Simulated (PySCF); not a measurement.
PySCF input for C₃H₆BNO, SMILES O(C)B(N)C#C, PBE/def2-TZVP. Coordinates come from a PBE0-D3(BJ)/def2-SVP optimisation. This is a generated structure with no PubChem entry under its InChIKey; it may be hypothetical. The values are those of a single conformer.

```python
import numpy as np
from pyscf import gto, scf, dft, lo
from pyscf.data import radii
from pyscf.prop.polarizability import rks as pol

mol = gto.M(
    atom='''
    C     1.13261279   -2.16894163   -0.00000000
    C     0.37855656   -1.21399124    0.00000000
    B    -0.58900947   -0.00100133    0.00000000
    N    -1.97445691   -0.22324530   -0.00000000
    O    -0.13795454    1.28604494   -0.00000000
    C     1.21256566    1.65047671    0.00000000
    H     1.79723056   -3.01415483    0.00000000
    H    -2.38108040   -1.14624496   -0.00000000
    H    -2.63622553    0.54100300    0.00000000
    H     1.43341469    2.25991830   -0.89151444
    H     1.43341470    2.25991830    0.89151443
    H     1.88071801    0.77366131   -0.00000000
    ''',
    basis='def2-TZVP',
    charge=0,
    spin=0,
    symmetry=True,
    max_memory=1600,
    verbose=4,
)
mf = dft.RKS(mol, xc='pbe').density_fit(auxbasis='def2-universal-jkfit')
mf.grids.level = 3
mf.conv_tol = 1e-10
mf.max_cycle = 100
mf.kernel()
mf.analyze()

# [left out here: the lines that compute and print the populations, bond orders and multipoles]
```

Log of the run:

```
PySCF version 2.14.0

[INPUT] verbose = 4
[INPUT] num. atoms = 12
[INPUT] num. electrons = 44
[INPUT] charge = 0
[INPUT] spin (= nelec alpha-beta = 2S) = 0
[INPUT] symmetry True subgroup None
[INPUT] Mole.unit = angstrom
[INPUT] Symbol           X                Y                Z      unit          X                Y                Z       unit  Magmom
[INPUT]  1 C      1.132612790000  -2.168941630000   0.000000000000 AA    2.140327978280  -4.098705660868   0.000000000000 Bohr   0.0
[INPUT]  2 C      0.378556560000  -1.213991240000   0.000000000000 AA    0.715368221057  -2.294110961221   0.000000000000 Bohr   0.0
[INPUT]  3 B     -0.589009470000  -0.001001330000   0.000000000000 AA   -1.113066583075  -0.001892239460   0.000000000000 Bohr   0.0
[INPUT]  4 N     -1.974456910000  -0.223245300000   0.000000000000 AA   -3.731182804655  -0.421872475596   0.000000000000 Bohr   0.0
[INPUT]  5 O     -0.137954540000   1.286044940000   0.000000000000 AA   -0.260696298240   2.430272720483   0.000000000000 Bohr   0.0
[INPUT]  6 C      1.212565660000   1.650476710000   0.000000000000 AA    2.291417005452   3.118948956873   0.000000000000 Bohr   0.0
[INPUT]  7 H      1.797230560000  -3.014154830000   0.000000000000 AA    3.396273541099  -5.695927125735   0.000000000000 Bohr   0.0
[INPUT]  8 H     -2.381080400000  -1.146244960000   0.000000000000 AA   -4.499589836570  -2.166089046063   0.000000000000 Bohr   0.0
[INPUT]  9 H     -2.636225530000   0.541003000000   0.000000000000 AA   -4.981744254286   1.022347502568   0.000000000000 Bohr   0.0
[INPUT] 10 H      1.433414690000   2.259918300000  -0.891514440000 AA    2.708761187028   4.270626650893  -1.684718127695 Bohr   0.0
[INPUT] 11 H      1.433414700000   2.259918300000   0.891514430000 AA    2.708761205926   4.270626650893   1.684718108798 Bohr   0.0
[INPUT] 12 H      1.880718010000   0.773661310000   0.000000000000 AA    3.554041956437   1.462007989072   0.000000000000 Bohr   0.0

nuclear repulsion = 199.668123586957
point group symmetry = Cs
symmetry origin: [ 2.14741616e-09 -3.00638248e-09 -4.29483212e-10]
symmetry axis x: [ 1.00000000e+00  3.98258885e-09 -7.91546103e-11]
symmetry axis y: [ 3.98258885e-09 -1.00000000e+00  2.60035062e-10]
symmetry axis z: [7.91546093e-11 2.60035062e-10 1.00000000e+00]
num. orbitals of irrep A' = 152
num. orbitals of irrep A" = 70
number of shells = 90
number of NR pGTOs = 324
number of NR cGTOs = 222
basis = def2-TZVP
ecp = {}


******** <class 'pyscf.df.df_jk.DFSymAdaptedRKS'> ********
method = DFSymAdaptedRKS
initial guess = minao
damping factor = 0
level_shift factor = 0
DIIS = <class 'pyscf.scf.diis.CDIIS'>
diis_start_cycle = 1
diis_space = 8
diis_damp = 0
SCF conv_tol = 1e-10
SCF conv_tol_grad = None
SCF max_cycles = 100
direct_scf = False
XC library pyscf.dft.libxc version 7.1.2
    S. Lehtola, C. Steigemann, M. J. T. Oliveira, and M. A. L. Marques,  SoftwareX 7, 1–5 (2018)
XC functionals = pbe
    J. P. Perdew, K. Burke, and M. Ernzerhof,  Phys. Rev. Lett. 77, 3865 (1996)
    J. P. Perdew, K. Burke, and M. Ernzerhof,  Phys. Rev. Lett. 78, 1396 (1997)
    J. P. Perdew, K. Burke, and M. Ernzerhof,  Phys. Rev. Lett. 77, 3865 (1996)
    J. P. Perdew, K. Burke, and M. Ernzerhof,  Phys. Rev. Lett. 78, 1396 (1997)
radial grids:
    Treutler-Ahlrichs [JCP 102, 346 (1995); DOI:10.1063/1.469408] (M4) radial grids

becke partition: Becke, JCP 88, 2547 (1988); DOI:10.1063/1.454033
pruning grids: <function nwchem_prune>
grids dens level: 3
symmetrized grids: True
atomic radii adjust function: <function treutler_atomic_radii_adjust>
small_rho_cutoff = 0
Freeze 0 electrons in irreps []
    44 free electrons in irreps A' A"
Set gradient conv threshold to 1e-05
Initial guess from minao.
tot grids = 143232
init E= -272.99567799589
HOMO (A") = -0.320588766415295  LUMO (A") = -0.114389115048749  gap/eV = 5.61098
cycle= 1 E= -272.390469639312  delta_E= 0.605  |g|= 0.861  |ddm|= 2.97
HOMO (A") = -0.0732426414225169  LUMO (A") = 0.0392903187386449  gap/eV = 3.06218
cycle= 2 E= -271.88531454369  delta_E= 0.505  |g|= 1.75  |ddm|= 2.21
HOMO (A") = -0.211810789178365  LUMO (A") = -0.0251261152039397  gap/eV = 5.07995
cycle= 3 E= -272.505721736479  delta_E= -0.62  |g|= 0.407  |ddm|=  1.8
HOMO (A") = -0.229336310176639  LUMO (A") = -0.0417279469242358  gap/eV = 5.10508
cycle= 4 E= -272.540149839564  delta_E= -0.0344  |g|= 0.162  |ddm|= 0.293
HOMO (A") = -0.226848807920527  LUMO (A") = -0.0451898007416518  gap/eV = 4.94319
cycle= 5 E= -272.542994973309  delta_E= -0.00285  |g|= 0.12  |ddm|= 0.14
HOMO (A") = -0.222952005388507  LUMO (A") = -0.0411517231216487  gap/eV = 4.94704
cycle= 6 E= -272.546347170707  delta_E= -0.00335  |g|= 0.0259  |ddm|= 0.0751
HOMO (A") = -0.224598037510184  LUMO (A") = -0.0401751485198  gap/eV = 5.01840
cycle= 7 E= -272.546493109223  delta_E= -0.000146  |g|= 0.00764  |ddm|= 0.018
HOMO (A") = -0.224346535042741  LUMO (A") = -0.040556960829303  gap/eV = 5.00117
[...]
pop of  1 C 4f+3          0.00129
pop of  2 B 1s            1.99955
pop of  2 B 2s            0.68444
pop of  2 B 3s            0.00542
pop of  2 B 4s            0.00064
pop of  2 B 5s            0.00121
pop of  2 B 2px           0.74897
pop of  2 B 2py           0.68563
pop of  2 B 2pz           0.58943
pop of  2 B 3px           0.00763
pop of  2 B 3py           0.01270
pop of  2 B 3pz           0.00214
pop of  2 B 4px           0.00228
pop of  2 B 4py           0.00247
pop of  2 B 4pz           0.00068
pop of  2 B 3dxy          0.00165
pop of  2 B 3dyz          0.00289
pop of  2 B 3dz^2         0.00115
pop of  2 B 3dxz          0.00418
pop of  2 B 3dx2-y2       0.00164
pop of  2 B 4dxy          0.00077
pop of  2 B 4dyz          0.00020
pop of  2 B 4dz^2         0.00006
pop of  2 B 4dxz          0.00011
pop of  2 B 4dx2-y2       0.00067
pop of  2 B 4f-3          0.00018
pop of  2 B 4f-2          0.00006
pop of  2 B 4f-1          0.00054
pop of  2 B 4f+0          0.00052
pop of  2 B 4f+1          0.00078
pop of  2 B 4f+2          0.00004
pop of  2 B 4f+3          0.00040
pop of  3 N 1s            1.99989
pop of  3 N 2s            1.23712
pop of  3 N 3s            0.00225
pop of  3 N 4s            0.00117
pop of  3 N 5s            0.00003
pop of  3 N 2px           1.30174
pop of  3 N 2py           1.23430
pop of  3 N 2pz           1.65292
pop of  3 N 3px           0.00122
pop of  3 N 3py           0.00279
pop of  3 N 3pz           0.01558
pop of  3 N 4px           0.00033
pop of  3 N 4py           0.00095
pop of  3 N 4pz           0.00046
pop of  3 N 3dxy          0.00098
pop of  3 N 3dyz          0.00009
pop of  3 N 3dz^2         0.00288
pop of  3 N 3dxz          0.00004
pop of  3 N 3dx2-y2       0.00085
pop of  3 N 4dxy          0.00021
pop of  3 N 4dyz          0.00003
pop of  3 N 4dz^2         0.00025
pop of  3 N 4dxz          0.00007
pop of  3 N 4dx2-y2       0.00008
pop of  3 N 4f-3          0.00026
pop of  3 N 4f-2          0.00000
pop of  3 N 4f-1          0.00046
pop of  3 N 4f+0          0.00033
pop of  3 N 4f+1          0.00043
pop of  3 N 4f+2          0.00001
pop of  3 N 4f+3          0.00091
pop of  4 O 1s            1.99993
pop of  4 O 2s            1.52869
pop of  4 O 3s            0.00326
pop of  4 O 4s            0.00064
pop of  4 O 5s            0.00002
pop of  4 O 2px           1.42470
pop of  4 O 2py           1.63067
pop of  4 O 2pz           1.73743
pop of  4 O 3px           0.00439
pop of  4 O 3py           0.00393
pop of  4 O 3pz           0.00320
pop of  4 O 4px           0.00009
pop of  4 O 4py           0.00026
pop of  4 O 4pz           0.00030
pop of  4 O 3dxy          0.00111
pop of  4 O 3dyz          0.00121
pop of  4 O 3dz^2         0.00211
pop of  4 O 3dxz          0.00060
pop of  4 O 3dx2-y2       0.00285
pop of  4 O 4dxy          0.00007
pop of  4 O 4dyz          0.00010
pop of  4 O 4dz^2         0.00026
pop of  4 O 4dxz          0.00005
pop of  4 O 4dx2-y2       0.00019
pop of  4 O 4f-3          0.00024
pop of  4 O 4f-2          0.00008
pop of  4 O 4f-1          0.00019
pop of  4 O 4f+0          0.00014
pop of  4 O 4f+1          0.00015
pop of  4 O 4f+2          0.00000
pop of  4 O 4f+3          0.00040
pop of  5 C 1s            1.99985
pop of  5 C 2s            1.01823
pop of  5 C 3s            0.00341
pop of  5 C 4s            0.00121
pop of  5 C 5s            0.00009
pop of  5 C 2px           0.81045
pop of  5 C 2py           1.12744
pop of  5 C 2pz           1.14615
pop of  5 C 3px           0.00690
pop of  5 C 3py           0.00308
pop of  5 C 3pz           0.00319
pop of  5 C 4px           0.00067
pop of  5 C 4py           0.00035
pop of  5 C 4pz           0.00031
pop of  5 C 3dxy          0.00206
pop of  5 C 3dyz          0.00123
pop of  5 C 3dz^2         0.00144
pop of  5 C 3dxz          0.00246
pop of  5 C 3dx2-y2       0.00190
pop of  5 C 4dxy          0.00023
pop of  5 C 4dyz          0.00014
pop of  5 C 4dz^2         0.00015
pop of  5 C 4dxz          0.00002
pop of  5 C 4dx2-y2       0.00018
pop of  5 C 4f-3          0.00027
pop of  5 C 4f-2          0.00010
pop of  5 C 4f-1          0.00117
pop of  5 C 4f+0          0.00001
pop of  5 C 4f+1          0.00015
pop of  5 C 4f+2          0.00001
pop of  5 C 4f+3          0.00047
pop of  6 H 1s            0.81662
pop of  6 H 2s            0.00656
pop of  6 H 3s            0.00394
pop of  6 H 2px           0.00051
pop of  6 H 2py           0.00072
pop of  6 H 2pz           0.00017
pop of  7 H 1s            0.73821
pop of  7 H 2s            0.00558
pop of  7 H 3s            0.00439
pop of  7 H 2px           0.00011
pop of  7 H 2py           0.00049
pop of  7 H 2pz           0.00145
pop of  8 H 1s            0.74446
pop of  8 H 2s            0.00608
pop of  8 H 3s            0.00436
pop of  8 H 2px           0.00023
pop of  8 H 2py           0.00037
pop of  8 H 2pz           0.00138
pop of  9 H 1s            0.87609
pop of  9 H 2s            0.00438
pop of  9 H 3s            0.00265
pop of  9 H 2px           0.00016
pop of  9 H 2py           0.00027
pop of  9 H 2pz           0.00050
pop of  10 H 1s           0.87609
pop of  10 H 2s           0.00438
pop of  10 H 3s           0.00265
pop of  10 H 2px          0.00016
pop of  10 H 2py          0.00027
pop of  10 H 2pz          0.00050
pop of  11 H 1s           0.87995
pop of  11 H 2s           0.00438
pop of  11 H 3s           0.00269
pop of  11 H 2px          0.00041
pop of  11 H 2py          0.00060
pop of  11 H 2pz          0.00009
 [note: PySCF takes these on meta-Lowdin orbitals]
 ** Mulliken atomic charges  **
charge of    0C =     -0.18463
charge of    1C =     -0.12521
charge of    2B =      0.24094
charge of    3N =     -0.45865
charge of    4O =     -0.34726
charge of    5C =     -0.13333
charge of    6H =      0.17148
charge of    7H =      0.24978
charge of    8H =      0.24311
charge of    9H =      0.11595
charge of   10H =      0.11595
charge of   11H =      0.11189
Dipole moment(X, Y, Z, Debye): -0.26670, -0.34283, -0.00000
Mulliken charges [-0.283  -0.0678  0.2474 -0.4402 -0.2302 -0.1924  0.1589  0.2318  0.2276
  0.1176  0.1176  0.1126] spin [0. 0. 0. 0. 0. 0. 0. 0. 0. 0. 0. 0.]
lowdin charges [-0.0765 -0.0092 -0.8735  0.0769  0.3708 -0.3234  0.1277  0.1837  0.1816
  0.1111  0.1111  0.1198] spin [0. 0. 0. 0. 0. 0. 0. 0. 0. 0. 0. 0.]
meta_lowdin charges [-0.1846 -0.1252  0.2409 -0.4586 -0.3473 -0.1333  0.1715  0.2498  0.2431
  0.1159  0.1159  0.1119] spin [0. 0. 0. 0. 0. 0. 0. 0. 0. 0. 0. 0.]
IAO charges [-0.2124 -0.1532  0.327  -0.57   -0.3706 -0.2119  0.2     0.2849  0.2778
  0.1453  0.1453  0.1379] spin [0. 0. 0. 0. 0. 0. 0. 0. 0. 0. 0. 0.]
bond order C1-C2: Mayer 2.810, Wiberg (Lowdin) 2.896
bond order C1-B3: Mayer 0.082, Wiberg (Lowdin) 0.360
bond order C2-B3: Mayer 1.020, Wiberg (Lowdin) 1.163
bond order C2-N4: Mayer -0.014, Wiberg (Lowdin) 0.142
bond order B3-N4: Mayer 1.342, Wiberg (Lowdin) 1.795
bond order C2-O5: Mayer -0.012, Wiberg (Lowdin) 0.107
bond order B3-O5: Mayer 1.258, Wiberg (Lowdin) 1.805
bond order N4-O5: Mayer 0.015, Wiberg (Lowdin) 0.129
bond order B3-C6: Mayer 0.050, Wiberg (Lowdin) 0.257
bond order O5-C6: Mayer 0.950, Wiberg (Lowdin) 1.441
bond order C1-H7: Mayer 0.995, Wiberg (Lowdin) 0.916
bond order C2-H7: Mayer -0.016, Wiberg (Lowdin) 0.122
bond order B3-H8: Mayer 0.028, Wiberg (Lowdin) 0.131
bond order N4-H8: Mayer 0.913, Wiberg (Lowdin) 0.896
bond order B3-H9: Mayer 0.024, Wiberg (Lowdin) 0.134
bond order N4-H9: Mayer 0.908, Wiberg (Lowdin) 0.893
bond order C6-H10: Mayer 0.965, Wiberg (Lowdin) 0.934
bond order C6-H11: Mayer 0.965, Wiberg (Lowdin) 0.934
bond order C6-H12: Mayer 0.959, Wiberg (Lowdin) 0.908
dipole / D [-0.2667 -0.3428 -0.    ] traceless quadrupole (Buckingham) / D A [[ 6.9028 -0.1313 -0.    ]
 [-0.1313  0.8695 -0.    ]
 [-0.     -0.     -7.7723]]
ESP charges [-0.4109 -0.1109  0.6586 -1.1095 -0.2863 -0.2758  0.3016  0.4383  0.4274
  0.1286  0.1286  0.1102]
Isotropic polarizability 61.5246714296
Polarizability anisotropy 28.6187681884
```

Self-consistency was reached.

Cost: roughly 110 core-seconds.
